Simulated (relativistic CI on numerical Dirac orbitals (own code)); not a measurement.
Method of calculation: Dirac-Coulomb-Breit CI, KLI orbitals optimised for each configuration, QED by a radiative potential, valence Slater integrals scaled by 0.85, P86 correlation energy added to each configuration (own radial code, finite nucleus).

Configuration list (outside the closed core [Rn]): 5f13 7s2, 5f13 7s 7p, 5f13 7p2, 5f13 7s 7d, 5f13 6d2, 5f14 7s, 5f13 7s 6d, 5f14 7p, 5f13 7s 8s, 5f13 7s 8p, 5f13 7s 9s, 5f13 6d 7p, 5f13 7s 6f, 5f14 6d, 5f12 7s2 6d, 5f13 7s 9p, 5f13 7s 8d, 5f13 7s 10s, 5f13 7s 7f, 5f13 7s 5g, 5f13 7s 10p, 5f12 7s2 7p, 5f14 7d, 5f13 7d2, 5f12 7s2 8p, 5f12 7s 6d2, 5f12 7s2 9s, 5f13 6d 7d, 5f12 7s2 6f, 5f14 8s, 5f12 7s2 9p, 5f12 7s2 8d, 5f12 7s2 10s. Double excitations out of closed p, d and f shells are left out; levels of such configurations are missing from the list, as are those of other unlisted configurations, and high levels can miss mixing partners. These lack a partner that the ground configuration has and come out too high: 5f12 7s2 6d, 5f12 7s2 7p, 5f12 7s2 8p, 5f12 7s2 9s, 5f12 7s2 6f.

For a near-neutral ion this model can misplace configurations by up to about 10,000 cm⁻¹ (more where the count of f electrons changes) and terms by 10 to 25 % of their spread. Rates follow the energies as ν³ (E1, M1) or ν⁵ (E2), so they and the lifetimes can be off by large factors. The fine structure of a lone outer electron comes out too small, for d and f at times inverted, and misplaced configurations move strength between like terms.

Outline of the computed level scheme of Md I. Lowest level of each configuration: 5f13 7s2 2F°_7/2 at 0.0000 eV; 5f13 7s 7p 4D_7/2 at 1.9120 eV; 5f12 7s2 6d 4F_9/2 at 2.7193 eV; 5f14 7s 2S_1/2 at 2.8604 eV; 5f13 7s 6d 4P°_5/2 at 2.8767 eV; 5f12 7s2 7p 4G°_11/2 at 3.1343 eV.

Some strong electric-dipole decays among the lowest 45 levels: 5f13 7s 7p 2D_5/2 → 5f13 7s2 2F°_7/2 (2.3e+08 s⁻¹); 5f13 7s 7p 2G_9/2 → 5f13 7s2 2F°_7/2 (1.7e+08 s⁻¹); 5f13 7s 7p 2F_7/2 → 5f13 7s2 2F°_7/2 (1.2e+08 s⁻¹); 5f13 7s 6d 2F°_5/2 → 5f13 7s 7p 4D_5/2 (6.3e+06 s⁻¹); 5f13 7s 6d 4G°_9/2 → 5f13 7s 7p 4G_9/2 (6.3e+06 s⁻¹); 5f13 7s 6d 4D°_7/2 → 5f13 7s 7p 4D_7/2 (5.2e+06 s⁻¹); 5f13 7s 6d 2G°_7/2 → 5f13 7s 7p 2G_7/2 (5.2e+06 s⁻¹); 5f13 7s 6d 2G°_7/2 → 5f13 7s 7p 4D_7/2 (4.8e+06 s⁻¹).

Rates of lines that live on the mixing of spin multiplicities can be off by large factors.

LS names give the leading component of a level, which can be under half, so a name can repeat, a term be missing and a line seem to break the LS rules.

The calculation behind this took 10 s on one thread of Intel Xeon Platinum 8375C (Ice Lake). The host was shared with other jobs.
